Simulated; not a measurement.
The same substitution along the group Al, Ga, In.

Program: an electronic-structure code. Geometries: PBE0-D4/def2-TZVP. ΔE: electronic, gas phase. CCSD(T)/CBS adds triple-zeta CCSD(T) − MP2 to the extrapolated MP2 energy (def2 sets, frozen cores). This one scheme is used for every species. def2 core potentials past Kr. For Ga, In outer-core shells are correlated without core-valence functions, which leaves a few kJ/mol of doubt a bond. Scalar relativity is left out up to krypton. One conformer a species, not always the lowest.

| reaction | HF/CBS(def2) (kJ/mol) |
| --- | --- |
| `C[O][Al]([F])[SH]` + `C=N` → `C=NC` + `[OH][Al]([F])[SH]` | -32 |
| `C[O][Ga]([F])[SH]` + `C=N` → `C=NC` + `[OH][Ga]([F])[SH]` | -39 |
| `C[O][In]([F])[SH]` + `C=N` → `C=NC` + `[OH][In]([F])[SH]` | -41 |

(1) Give the CCSD(T)/CBS values in the same order. (Estimate.)

Largest T1 diagnostic: 0.016, for `C[O][In]([F])[SH]`.

Results:

(1) The calculation gave: -45, -47, -49 kJ/mol.

Wall times of runs on species here: PBE0-D4/def2-TZVP vibrational analysis (5 runs), 11 s to 2.2 min each. They ran on 2 to 4 threads of AMD EPYC 7R13 or Intel Xeon at 2.8 GHz (where recorded), plus one NVIDIA H100 GPU for one of the runs. Some shared hosts and GPUs; development build.
